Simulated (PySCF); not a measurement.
Ga(F)2(OH)(NH3) (F2GaH4NO), SMILES N.[F][Ga]([F])[OH] (of its parts, which are bonded in the computed structure), neutral, multiplicity 1.

Geometry optimised at PBE0-D3(BJ)/def2-SVP. The structure was generated by enumeration; whether it is a known compound was not checked. The values are those of a single conformer.

The numbers are results of C-PCM-M06-2X/def2-SVP (PySCF 2.14.0), not measurements.

The values are the electrostatic part of the solvation free energy, E(continuum) − E(gas) at the gas-phase geometry, in a cavity of scaled van der Waals radii (PySCF's table); cavitation and dispersion terms are not included. A continuum can't describe solvent molecules that bind to the metal. In vacuum the orbital gap is 10.71 eV. The dipole moment in vacuum is 5.01 D.

```csv
solvent,ε,ΔG(elec) (kcal/mol),dipole (D),gap (eV)
water,78.36,-20.2,5.62,11.18
ethanol,24.85,[?],[?],[?]
n-hexane,1.88,-9.2,5.28,11.02
```

Problem. Some entries are withheld; supply them. (An estimate is asked for; the answer gives what the named calculation found.)

Solution. 
- ethanol, ΔG(elec) (kcal/mol): -19.6
- ethanol, dipole (D): 5.60
- ethanol, gap (eV): 11.17
